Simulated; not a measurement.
Total energies of `[CH3][AlH][S][GaH2]`.

Cartesian coordinates in Å:
```
C 0.301 1.959 -1.273
Al -0.091 0.546 0.005
S 0.499 -1.501 -0.500
Ga -0.197 -2.610 1.275
H -0.617 2.471 -1.576
H 0.796 1.587 -2.172
H 0.946 2.719 -0.820
H -0.814 0.813 1.390
H -0.900 -1.837 2.436
H 0.077 -4.147 1.236
```

The species carries charge 0 and has multiplicity 1. Correlated methods include outer-core shells of Ga, which these sets cover unevenly. Scalar relativity is left out up to krypton. Geometry: relaxed with PBE0-D4/def2-TZVP. It is one conformer, not always the lowest. Basis def2-TZVPP.

RPA on PBE orbitals: Hartree–Fock energy of these orbitals -2604.10175 Eh, correlation -1.13444 Eh (frozen core).

```json
{"functional": "LDA (SPW92)", "energy without D4 (Eh)": "-2601.42760", "D4 term (kJ/mol)": "–"}
{"functional": "PBE", "energy without D4 (Eh)": "-2606.62544", "D4 term (kJ/mol)": "-22.3"}
{"functional": "revPBE", "energy without D4 (Eh)": "-2607.01246", "D4 term (kJ/mol)": "-55.5"}
{"functional": "BLYP", "energy without D4 (Eh)": "-2607.33045", "D4 term (kJ/mol)": "-47.0"}
{"functional": "r2SCAN", "energy without D4 (Eh)": "-2607.20396", "D4 term (kJ/mol)": "-5.3"}
{"functional": "B97M-V", "energy without D4 (Eh)": "-2606.77652", "D4 term (kJ/mol)": "–"}
{"functional": "PBE0", "energy without D4 (Eh)": "-2606.73378", "D4 term (kJ/mol)": "-19.2"}
{"functional": "B3LYP", "energy without D4 (Eh)": "-2607.39191", "D4 term (kJ/mol)": "-36.4"}
{"functional": "r2SCANh", "energy without D4 (Eh)": "-2607.18841", "D4 term (kJ/mol)": "-5.8"}
{"functional": "r2SCAN0", "energy without D4 (Eh)": "-2607.16655", "D4 term (kJ/mol)": "-6.4"}
{"functional": "HSE06 (plane-wave form)", "energy without D4 (Eh)": "-2606.71681", "D4 term (kJ/mol)": "-18.2"}
{"functional": "BHLYP", "energy without D4 (Eh)": "-2607.24127", "D4 term (kJ/mol)": "-33.0"}
{"functional": "CAM-B3LYP", "energy without D4 (Eh)": "-2607.40065", "D4 term (kJ/mol)": "-20.0"}
{"functional": "LC-ωPBE", "energy without D4 (Eh)": "-2606.82249", "D4 term (kJ/mol)": "–"}
{"functional": "ωB97X-V", "energy without D4 (Eh)": "-2607.00563", "D4 term (kJ/mol)": "–"}
{"functional": "ωB97M-V", "energy without D4 (Eh)": "-2607.11717", "D4 term (kJ/mol)": "–"}
{"functional": "B2PLYP", "energy without D4 (Eh)": "-2606.64240", "D4 term (kJ/mol)": "–"}
{"functional": "PBE-QIDH", "energy without D4 (Eh)": "-2606.21932", "D4 term (kJ/mol)": "–"}
```

B3LYP takes the VWN-RPA correlation (the form of Gaussian; ORCA's B3LYP/G). HSE06 is the plane-wave form, built on full-range PBE exchange. The double hybrids freeze the cores in their second-order part.

LC-ωPBE has ω = 0.4 bohr⁻¹.

Wall times of runs on this molecule (10 atoms): LC-wPBE/def2-TZVPP single point, 1.9 s; PBE0-D4/def2-TZVPP single point, 2.4 s; B97M-V/def2-TZVPP single point, 5 s; wB97M-V/def2-TZVPP single point, 7.5 s; PBE0-D4/def2-TZVP vibrational analysis, 94 s; PBE0-D4/def2-TZVP relaxation, 98 s. They ran on 4 threads of AMD EPYC 9R14. The hosts were shared with other jobs. The program was a development build.
